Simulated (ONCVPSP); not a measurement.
## Building the ONCV potential for terbium (PBE, scalar-relativistic).

terbium, optimised norm-conserving Vanderbilt (ONCV), made with ONCVPSP 4.0.1 (PBE, scalar-relativistic). Core [Xe], reference 4f9 5d0.5 6s1.5. Waves: 6s: rc 3.15 bohr, ncon 3, nbas 6, qcut 2.4 1/bohr, 1 projector; p scattering state at 0.38 Ha: rc 3.65 bohr, ncon 4, nbas 7, qcut 2.6 1/bohr, 3 projectors, debl 2.5 Ha; 5d: rc 3.45 bohr, ncon 4, nbas 8, qcut 4.8 1/bohr, 2 projectors, debl 1.8 Ha; 4f: rc 1.15 bohr, ncon 4, nbas 9, qcut 14.8 1/bohr, 2 projectors, debl 3.6 Ha. Local part: polynomial inside 0.85 bohr (lpopt 5, dvloc0 2 Ha). Core correction: Teter function, fcfact 4, rcfact 1.4.

All-electron outer shells of the reference configuration (PBE, scalar-relativistic, ld1.x):

```
shell  level (eV)  outermost node (bohr)  outermost maximum (bohr)
   5p      -24.35                   0.69                      1.35
   6s       -3.55                   1.61                      3.54
   4f       -2.56                      –                      0.56
   5d       -1.07                   0.78                      2.17
```

(1) Is a potential produced?

Answers

(1) No. ONCVPSP 4.0.1 stopped with "sratom123: lschfb convergence ERROR n,l,iter= 4 3 4": the all-electron bound-state solver failed for one shell.

Run time: the ONCVPSP run behind this lasted 0.04 s of wall time on one thread (processor not recorded).
